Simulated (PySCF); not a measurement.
**[La(CO3)]+ at several levels of theory**

Computed with PySCF 2.14.0 (density fitting, no spin-orbit coupling) at the geometry relaxed with PBE0:

```xyz
5
[La(CO3)]+ (singlet)
La    0.0000    0.0000   -0.5450
O     1.0982    0.0000    1.2757
O    -1.0982    0.0000    1.2757
C     0.0000    0.0000    2.1042
O     0.0000    0.0000    3.2789
```

| level | basis | state | HOMO (eV) | gap (eV) | charge on La1 (e) | population of f-type functions on La1 (polarisation alone where 4f lies in the core) | dipole about the centre of mass (D) | largest force component (eV/Å) |
| --- | --- | --- | --- | --- | --- | --- | --- | --- |
| PBE0 | La lcecp-1-SVP with ECP46, O def2-SVP, C def2-SVP | singlet | -12.25 | 4.62 | 1.58 | 0.09 | 11.55 | 0.01 |
| TPSSh | the same | singlet | -11.34 | 3.50 | 1.55 | 0.08 | 11.22 | 0.72 |
| BP86 | the same | singlet | -10.82 | 2.57 | 1.45 | 0.08 | 10.56 | 1.55 |

In the lcecp rows the 4f levels are missing from HOMO and gap, and the state counts the valence alone.

Charges are Mulliken's, which hang on the basis. The relaxation used the grid (50, 194), these runs (75, 302) or, all-electron (x2c bases, spin-free X2C Hamiltonian), (99, 590).

(1) What does PBE0 with La lcecp-1-TZVP with ECP46, O def2-TZVP, C def2-TZVP give here?

Results:

(1) state singlet, HOMO (eV) -12.20, gap (eV) 4.68, charge on La1 (e) 1.74, population of f-type functions on La1 (polarisation alone where 4f lies in the core) 0.11, dipole about the centre of mass (D) 11.76, largest force component (eV/Å) 0.70. Time: 9.8 s on 2 threads of Arm Neoverse V2 (shared host), from free ions and atoms.
